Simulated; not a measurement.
Kinetic energies: the exact non-interacting value of the Kohn-Sham orbitals and orbital-free approximations, as 100 (|E| - |E exact|)/|E exact|, negative where the magnitude is too small. Species: Mt4+ [Rn] 5f14 6d5; Ne [Ne]; B4+ 1s1; Ba+ [Xe] 6s1. All-electron calculation, non-relativistic Kohn-Sham, LDA (Slater exchange, Perdew-Wang correlation), spin-polarised, spherical densities, point nucleus. Program: a radial shooting solver on a logarithmic mesh with Libxc functionals. Every spin shell is full or empty, so the densities are truly spherical. Functionals are evaluated on that one density, not self-consistently.

| functional | Mt4+ | Ne | B4+ | Ba+ |
|---|---|---|---|---|
| exact (hartree) | 38365.2 | 127.737 | 12.2920 | 7876.04 |
| Thomas-Fermi | -4.17 | -8.58 | -8.37 | -5.16 |
| von Weizsacker | -68.12 | -29.97 | 0.00 | -59.99 |
| TF + vW | +27.71 | +61.44 | +91.63 | +34.86 |
| TF + vW/9 | -0.62 | -0.80 | +2.75 | -0.71 |
| TF + vW/5 | +2.21 | +5.42 | +11.63 | +2.85 |
| APBEK | +0.05 | -0.08 | +2.09 | +0.08 |
| revAPBEK | +0.17 | +0.39 | +2.98 | +0.24 |
| Perdew 92 | -0.62 | -0.78 | +2.77 | -0.70 |
| Thakkar | -0.86 | -0.26 | +2.44 | -0.65 |
| Pearson | -0.75 | -2.56 | -2.33 | -0.92 |
| LKT | +14.17 | +36.33 | +62.59 | +18.31 |
| DePristo-Kress | -0.20 | -0.44 | +2.92 | -0.15 |

Time and hardware: 4 timed runs behind this took 0.09 to 0.5 s of wall time each, on one thread (processor not recorded).
